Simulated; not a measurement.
One change: `B/C=[N]\[AlH][SiH3]` becomes `B/C=N\BO`.

PBE0-D4/def2-TZVP geometries, multiplicity 1. Each molecule was computed in one conformer, which needn't be the lowest.

| property | `B/C=[N]\[AlH][SiH3]` |
| --- | --- |
| LUMO energy (PBE/def2-TZVPP) / eV | -2.61 |
| HOMO energy (PBE0/def2-TZVPP) / eV | -7.69 |
| LUMO energy (ωB97M-V/def2-TZVPP) / eV | 0.40 |
| size of the dipole moment (ωB97M-V/def2-TZVPP) / D | 1.58 |
| HOMO energy (PBE/def2-TZVPP) / eV | -6.60 |
| HOMO–LUMO gap (PBE/def2-TZVPP) / eV | 3.99 |

Question: What does the change do to each property? (Best estimate.)

Answer: The calculation gave: 
```tsv
property	`B/C=N\BO`	shift
LUMO energy (PBE/def2-TZVPP) / eV	-2.36	0.25
HOMO energy (PBE0/def2-TZVPP) / eV	-7.56	0.13
LUMO energy (ωB97M-V/def2-TZVPP) / eV	0.93	0.53
size of the dipole moment (ωB97M-V/def2-TZVPP) / D	1.01	-0.57
HOMO energy (PBE/def2-TZVPP) / eV	-6.35	0.25
HOMO–LUMO gap (PBE/def2-TZVPP) / eV	3.99	0.00
```

With PBE0 the HOMO rises by 0.13 eV and the LUMO rises by 0.26 eV, so the gap widens by about 0.13 eV. PBE moves the HOMO by 0.25 eV and ωB97M-V by -0.06 eV. Dipoles are sizes alone; their direction can turn.

Positive LUMOs are unbound, so they and the gaps depend on the basis.

Wall-clock times of runs on species here (10 to 12 atoms): PBE0-D4/def2-TZVPP single point (2 runs), 3.5 s each on 2 to 4 threads; PBE0-D4/def2-TZVP vibrational analysis, 2.8 min on 2 threads. They ran on Arm Neoverse V1 or Arm Neoverse V2. The hosts were shared, so the times are rough. The program was a development build.
